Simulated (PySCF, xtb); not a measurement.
C3H4ClF, SMILES C/C(F)=C\Cl.

Harmonic wavenumbers (cm⁻¹) from xtb with GFN2-xTB at its own minimum, in rising order: 92, 194, 240, 381, 429, 435, 777, 794, 900, 1013, 1036, 1141, 1253, 1389, 1443, 1454, 1708, 3010, 3025, 3076, 3098.

Task: What does PySCF 2.14.0 with PBE-D3(BJ)/def2-SVP give at its own minimum? (The exact figures need the calculation; the answer reports its results.)

Result: 151, 215, 251, 402, 443, 455, 768, 789, 913, 983, 1011, 1158, 1270, 1357, 1392, 1395, 1691, 2974, 3047, 3109, 3157. Paired by order, the mean absolute difference is 27 cm⁻¹ and the zero-point energies are 38.4 and 38.5 kcal/mol.
